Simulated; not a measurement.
Computed with an electronic-structure code on PBE0-D4/def2-TZVP structures; ΔE is electronic, products minus reactants. CCSD(T)/CBS is the MP2 limit (def2-TZVPP, def2-QZVPP) plus CCSD(T) − MP2 in def2-TZVPP, frozen cores. This one scheme is used for every species. DFT in def2-TZVPP. def2 core potentials past Kr. For In outer-core shells are correlated without core-valence functions, which leaves a few kJ/mol of doubt a bond. One conformer a species, not always the lowest.

Reaction (substitution at a C–O bond): `COB(N)F` + `[SH][In]([Cl])[Cl]` → `C[S][In]([Cl])[Cl]` + `NB(O)F`

| level | ΔE (eV) |
| --- | --- |
| PBE0-D4 | -0.34 |
| ωB97X-V | -0.27 |
| CCSD(T)/def2-TZVPP | -0.30 |
| MP2/def2-QZVPP | -0.41 |

(1) What does CCSD(T)/CBS give? (Estimate.)

Largest T1 diagnostic among the species: 0.013.

## Answers

(1) The calculation gave: -0.35 eV. The listed levels differ from it by 0.01, 0.08, 0.05, -0.06 eV.

The D4 term adds −0.04 eV with B3LYP and −0.02 eV with PBE0; it sums over pairs of atoms, weighted by their polarisabilities, and B3LYP, whose exchange is more repulsive, gets the larger term. In def2-TZVPP, CCSD(T) changes the Hartree–Fock value by −0.14 eV (the triples alone add −0.02 eV) and MP2 changes it by −0.21 eV.

B3LYP here is the variant with VWN-RPA as its local correlation; programs differ in this.

CCSD(T)/CBS has its own doubt, a few kJ/mol and more with outer-core shells, so smaller differences from it don't rank the levels.

Wall times of runs on species here (5 to 10 atoms): PBE0-D4/def2-TZVPP single point (4 runs), 1.5 to 4.4 s each; PBE0-D4/def2-TZVP vibrational analysis (3 runs), 46 s to 2.8 min each. They ran on 2 to 4 threads of AMD EPYC 7R13 or Arm Neoverse V2 (where recorded). Some hosts were shared, and the program was a development build.
